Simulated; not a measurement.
Results of a calculation; reference values are marked as such.
Fe V, 22 electrons, occupied as [Ar] 3d2 4s2 (not the ground configuration).

Code: a radial shooting solver on a logarithmic mesh with Libxc functionals. Model: Dirac Kohn-Sham, BP86, spin-unpolarised, spherical densities, point nucleus; open shells fill j = l - 1/2 first.

Energy parts (hartree):
total: -1266.93296
kinetic: 1284.93568
electron-nucleus: -2968.49631
Hartree: 469.94627
exchange-correlation: -53.31859

Orbitals (lengths in bohr, moments of r in powers of bohr; <r^-3> diverges for s and p1/2):
1s1/2: occ. 2; eigenvalue (hartree) -260.2926; <r> 0.05845; <r^4> 0.00005433; small-component weight 8.75e-03
2s1/2: occ. 2; eigenvalue (hartree) -33.32396; <r> 0.2666; <r^4> 0.01231; small-component weight 1.61e-03
2p1/2: occ. 2; eigenvalue (hartree) -29.16263; <r> 0.2334; <r^4> 0.009152; small-component weight 1.59e-03
2p3/2: occ. 4; eigenvalue (hartree) -28.70452; <r> 0.2364; <r^-3> 468.8; <r^4> 0.009556; small-component weight 1.56e-03
3s1/2: occ. 2; eigenvalue (hartree) -6.29748; <r> 0.7763; <r^4> 0.7473; small-component weight 3.84e-04
3p1/2: occ. 2; eigenvalue (hartree) -5.05373; <r> 0.7964; <r^4> 0.9038; small-component weight 3.50e-04
3p3/2: occ. 4; eigenvalue (hartree) -4.98869; <r> 0.8037; <r^-3> 67.01; <r^4> 0.9361; small-component weight 3.46e-04
3d3/2: occ. 2; eigenvalue (hartree) -2.98632; <r> 0.8410; <r^-3> 7.463; <r^4> 1.467; small-component weight 2.69e-04
3d5/2: occ. 0; eigenvalue (hartree) -2.97763; <r> 0.8432; <r^-3> 7.350; <r^4> 1.481; small-component weight 2.68e-04
4s1/2: occ. 2; eigenvalue (hartree) -1.84340; <r> 1.952; <r^4> 26.33; small-component weight 9.13e-05

The highest occupied level is 4s1/2 at -50.161 eV. The configuration is held as typed, so some empty levels lie below it. The density falls to 0.001 e/bohr^3 at r = 3.34 bohr.

Run on one thread of a shared host, so times are rough (Arm Neoverse N1): 0.12 s of CPU time, 0.12 s wall, 14 iterations on 2476 mesh points.
